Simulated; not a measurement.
Mt6+, configuration [Rn] 5f(5/2: 5, 7/2: 8) 6d(3/2: 4, 5/2: 0) (not the ground configuration).

All-electron calculation, Dirac Kohn-Sham, relativistic LDA (MacDonald-Vosko exchange, VWN5 correlation), spin-unpolarised, spherical densities, finite nucleus; Fermi nuclear charge, rms radius 6.02 fm (estimated from 0.836 A^(1/3) + 0.57 fm). Program: a radial shooting solver on a logarithmic mesh with Libxc functionals.

Energy parts (Ry):
total: -87573.2483
kinetic: 120554.9634
electron-nucleus: -238080.8040
Hartree: 30965.7914
exchange-correlation: -1013.1990

Orbitals (lengths in bohr, moments of r in powers of bohr; r(90%) holds 90 % of the orbital's charge):
\begin{tabular}{lrrrrr}
orbital & occ. & eigenvalue (Ry) & <r> & r(90%) & <r^4> \\ \hline
1s1/2 & 2 & -12956.46 & 0.01041 & 0.0197 & 7.600e-08 \\
2s1/2 & 2 & -2603.147 & 0.04271 & 0.0688 & 9.297e-06 \\
2p1/2 & 2 & -2532.637 & 0.03345 & 0.0583 & 4.933e-06 \\
2p3/2 & 4 & -1862.649 & 0.04621 & 0.0753 & 0.00001346 \\
3s1/2 & 2 & -696.7701 & 0.1126 & 0.168 & 0.0003323 \\
3p1/2 & 2 & -662.8422 & 0.1044 & 0.160 & 0.0002699 \\
3p3/2 & 4 & -501.6073 & 0.1271 & 0.191 & 0.0005564 \\
3d3/2 & 4 & -448.7717 & 0.1084 & 0.169 & 0.0003358 \\
3d5/2 & 6 & -420.0206 & 0.1147 & 0.177 & 0.0004053 \\
4s1/2 & 2 & -199.8309 & 0.2417 & 0.347 & 0.006274 \\
4p1/2 & 2 & -183.4142 & 0.2374 & 0.345 & 0.006077 \\
4p3/2 & 4 & -137.9271 & 0.2794 & 0.403 & 0.01138 \\
4d3/2 & 4 & -112.3522 & 0.2708 & 0.400 & 0.01086 \\
4d5/2 & 6 & -104.7322 & 0.2822 & 0.415 & 0.01267 \\
4f5/2 & 6 & -70.91717 & 0.2617 & 0.399 & 0.01061 \\
4f7/2 & 8 & -68.69020 & 0.2670 & 0.406 & 0.01140 \\
5s1/2 & 2 & -54.55017 & 0.4803 & 0.676 & 0.09271 \\
5p1/2 & 2 & -47.32446 & 0.4892 & 0.694 & 0.1022 \\
5p3/2 & 4 & -34.49753 & 0.5730 & 0.812 & 0.1917 \\
5d3/2 & 4 & -23.95393 & 0.6092 & 0.879 & 0.2599 \\
5d5/2 & 6 & -22.08684 & 0.6351 & 0.916 & 0.3069 \\
5f5/2 & 5 & -9.74137 & 0.7522 & 1.14 & 0.7274 \\
5f7/2 & 8 & -9.36568 & 0.7696 & 1.16 & 0.7995 \\
6s1/2 & 2 & -13.82175 & 0.9906 & 1.39 & 1.664 \\
6p1/2 & 2 & -11.28754 & 1.059 & 1.50 & 2.226 \\
6p3/2 & 4 & -8.64824 & 1.266 & 1.79 & 4.519 \\
6d3/2 & 4 & -5.60535 & 1.538 & 2.21 & 10.29 \\
6d5/2 & 0 & -5.33879 & 1.606 & 2.31 & 12.15 \\
\end{tabular}

The highest occupied level is 6d3/2 at -76.265 eV. The density falls to 0.001 e/bohr^3 at r = 3.05 bohr. Summed over all electrons, <r^2> = 41.15 bohr^2, which gives a Langevin (diamagnetic) susceptibility term of -32.6 x 10^-6 cm^3/mol.

The calculation behind this took 0.17 s on one thread (processor not recorded).
